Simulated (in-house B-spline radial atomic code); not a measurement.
Whole-atom quantities along the 65-electron series, configuration [Kr] 4d10 4f14 5s2 5p3. Breit and QED terms are first order and not part of the total energy; the density at the nucleus is averaged over the nuclear charge. Computed with a radial B-spline atomic code at the basis-set limit: Dirac-Hartree-Fock, average of the configuration, finite nuclei.

```json
{"ion": "W9+", "Z": "74", "E/Z² (Eh)": "-2.9462", "Σ<r²> (bohr²)": "18.214", "n(0)/Z³ (bohr⁻³)": "3.2265", "Lamb diamagnetic shielding (ppm)": "9585.66", "repulsion over attraction": "0.14166", "Breit energy (eV)": "458.29", "self-energy (eV)": "381.13", "vacuum polarisation (eV)": "-68.694", "Dirac less non-relativistic energy (Eh)": "-868.28"}
{"ion": "Re10+", "Z": "75", "E/Z² (Eh)": "-2.9651", "Σ<r²> (bohr²)": "16.987", "n(0)/Z³ (bohr⁻³)": "3.358", "Lamb diamagnetic shielding (ppm)": "9781.4", "repulsion over attraction": "0.1403", "Breit energy (eV)": "480.24", "self-energy (eV)": "401.39", "vacuum polarisation (eV)": "-73.397", "Dirac less non-relativistic energy (Eh)": "-922.79"}
{"ion": "Os11+", "Z": "76", "E/Z² (Eh)": "-2.984", "Σ<r²> (bohr²)": "15.899", "n(0)/Z³ (bohr⁻³)": "3.4875", "Lamb diamagnetic shielding (ppm)": "9978.94", "repulsion over attraction": "0.13893", "Breit energy (eV)": "502.97", "self-energy (eV)": "422.56", "vacuum polarisation (eV)": "-78.382", "Dirac less non-relativistic energy (Eh)": "-980.05"}
{"ion": "Ir12+", "Z": "77", "E/Z² (Eh)": "?", "Σ<r²> (bohr²)": "?", "n(0)/Z³ (bohr⁻³)": "?", "Lamb diamagnetic shielding (ppm)": "?", "repulsion over attraction": "?", "Breit energy (eV)": "?", "self-energy (eV)": "?", "vacuum polarisation (eV)": "?", "Dirac less non-relativistic energy (Eh)": "?"}
{"ion": "Pt13+", "Z": "78", "E/Z² (Eh)": "-3.0214", "Σ<r²> (bohr²)": "14.056", "n(0)/Z³ (bohr⁻³)": "3.7855", "Lamb diamagnetic shielding (ppm)": "10380", "repulsion over attraction": "0.13613", "Breit energy (eV)": "550.83", "self-energy (eV)": "467.74", "vacuum polarisation (eV)": "-89.325", "Dirac less non-relativistic energy (Eh)": "-1103.42"}
{"ion": "Au14+", "Z": "79", "E/Z² (Eh)": "?", "Σ<r²> (bohr²)": "?", "n(0)/Z³ (bohr⁻³)": "?", "Lamb diamagnetic shielding (ppm)": "?", "repulsion over attraction": "?", "Breit energy (eV)": "?", "self-energy (eV)": "?", "vacuum polarisation (eV)": "?", "Dirac less non-relativistic energy (Eh)": "?"}
{"ion": "Hg15+", "Z": "80", "E/Z² (Eh)": "-3.0585", "Σ<r²> (bohr²)": "12.549", "n(0)/Z³ (bohr⁻³)": "4.1105", "Lamb diamagnetic shielding (ppm)": "10789.8", "repulsion over attraction": "0.13331", "Breit energy (eV)": "602.03", "self-energy (eV)": "517.02", "vacuum polarisation (eV)": "-101.67", "Dirac less non-relativistic energy (Eh)": "-1239.32"}
{"ion": "Tl16+", "Z": "81", "E/Z² (Eh)": "?", "Σ<r²> (bohr²)": "?", "n(0)/Z³ (bohr⁻³)": "?", "Lamb diamagnetic shielding (ppm)": "?", "repulsion over attraction": "?", "Breit energy (eV)": "?", "self-energy (eV)": "?", "vacuum polarisation (eV)": "?", "Dirac less non-relativistic energy (Eh)": "?"}
{"ion": "Pb17+", "Z": "82", "E/Z² (Eh)": "-3.0954", "Σ<r²> (bohr²)": "11.291", "n(0)/Z³ (bohr⁻³)": "4.4729", "Lamb diamagnetic shielding (ppm)": "11209", "repulsion over attraction": "0.13048", "Breit energy (eV)": "656.74", "self-energy (eV)": "570.77", "vacuum polarisation (eV)": "-115.6", "Dirac less non-relativistic energy (Eh)": "-1388.83"}
{"ion": "Bi18+", "Z": "83", "E/Z² (Eh)": "-3.1138", "Σ<r²> (bohr²)": "10.737", "n(0)/Z³ (bohr⁻³)": "4.6688", "Lamb diamagnetic shielding (ppm)": "11422.4", "repulsion over attraction": "0.12906", "Breit energy (eV)": "685.48", "self-energy (eV)": "599.43", "vacuum polarisation (eV)": "-123.22", "Dirac less non-relativistic energy (Eh)": "-1469.04"}
{"ion": "Po19+", "Z": "84", "E/Z² (Eh)": "-3.1321", "Σ<r²> (bohr²)": "10.226", "n(0)/Z³ (bohr⁻³)": "4.867", "Lamb diamagnetic shielding (ppm)": "11638.5", "repulsion over attraction": "0.12764", "Breit energy (eV)": "715.16", "self-energy (eV)": "629.36", "vacuum polarisation (eV)": "-131.31", "Dirac less non-relativistic energy (Eh)": "-1553.05"}
{"ion": "At20+", "Z": "85", "E/Z² (Eh)": "-3.1505", "Σ<r²> (bohr²)": "9.7522", "n(0)/Z³ (bohr⁻³)": "5.104", "Lamb diamagnetic shielding (ppm)": "11857.6", "repulsion over attraction": "0.12623", "Breit energy (eV)": "745.82", "self-energy (eV)": "660.6", "vacuum polarisation (eV)": "-139.96", "Dirac less non-relativistic energy (Eh)": "-1641.2"}
{"ion": "Rn21+", "Z": "86", "E/Z² (Eh)": "-3.1687", "Σ<r²> (bohr²)": "9.3123", "n(0)/Z³ (bohr⁻³)": "5.2754", "Lamb diamagnetic shielding (ppm)": "12079.1", "repulsion over attraction": "0.12483", "Breit energy (eV)": "777.45", "self-energy (eV)": "693.18", "vacuum polarisation (eV)": "-149", "Dirac less non-relativistic energy (Eh)": "-1733.09"}
{"ion": "Fr22+", "Z": "87", "E/Z² (Eh)": "-3.187", "Σ<r²> (bohr²)": "8.9027", "n(0)/Z³ (bohr⁻³)": "5.5244", "Lamb diamagnetic shielding (ppm)": "12304.2", "repulsion over attraction": "0.12342", "Breit energy (eV)": "810.14", "self-energy (eV)": "727.22", "vacuum polarisation (eV)": "-158.74", "Dirac less non-relativistic energy (Eh)": "-1829.67"}
{"ion": "Ra23+", "Z": "88", "E/Z² (Eh)": "-3.2053", "Σ<r²> (bohr²)": "8.5205", "n(0)/Z³ (bohr⁻³)": "5.777", "Lamb diamagnetic shielding (ppm)": "12532.5", "repulsion over attraction": "0.12203", "Breit energy (eV)": "843.88", "self-energy (eV)": "762.78", "vacuum polarisation (eV)": "-169.08", "Dirac less non-relativistic energy (Eh)": "-1930.71"}
{"ion": "Ac24+", "Z": "89", "E/Z² (Eh)": "-3.2237", "Σ<r²> (bohr²)": "8.1631", "n(0)/Z³ (bohr⁻³)": "6.0873", "Lamb diamagnetic shielding (ppm)": "12764.6", "repulsion over attraction": "0.12063", "Breit energy (eV)": "878.73", "self-energy (eV)": "799.93", "vacuum polarisation (eV)": "-180.19", "Dirac less non-relativistic energy (Eh)": "-2036.7"}
```

Q: Fill in the row of Ir12+.

A: E/Z² (Eh): -3.0027; Σ<r²> (bohr²): 14.929; n(0)/Z³ (bohr⁻³): 3.6367; Lamb diamagnetic shielding (ppm): 10178.5; repulsion over attraction: 0.13753; Breit energy (eV): 526.49; self-energy (eV): 444.66; vacuum polarisation (eV): -83.693; Dirac less non-relativistic energy (Eh): -1040.24.

Q: Fill in the row of Au14+.

A: E/Z² (Eh): -3.04; Σ<r²> (bohr²): 13.267; n(0)/Z³ (bohr⁻³): 3.9462; Lamb diamagnetic shielding (ppm): 10583.8; repulsion over attraction: 0.13472; Breit energy (eV): 576; self-energy (eV): 491.85; vacuum polarisation (eV): -95.312; Dirac less non-relativistic energy (Eh): -1169.75.

Q: Fill in the row of Tl16+.

A: E/Z² (Eh): -3.077; Σ<r²> (bohr²): 11.893; n(0)/Z³ (bohr⁻³): 4.2892; Lamb diamagnetic shielding (ppm): 10998.1; repulsion over attraction: 0.13189; Breit energy (eV): 628.94; self-energy (eV): 543.31; vacuum polarisation (eV): -108.42; Dirac less non-relativistic energy (Eh): -1312.31.

Q: With what power of Z does the column «Dirac less non-relativistic energy (Eh)» change over this range?

A: A fit of the logarithm of its size against log Z from Z = 74 to 89 has slope 4.62. An unscreened hydrogenic electron would give 4 at low Z; screening and relativity both raise the apparent power.

Timing: 32 timed runs behind this needed 0.07 to 2.2 s of wall time each (median 0.51 s), on one thread (processor not recorded).
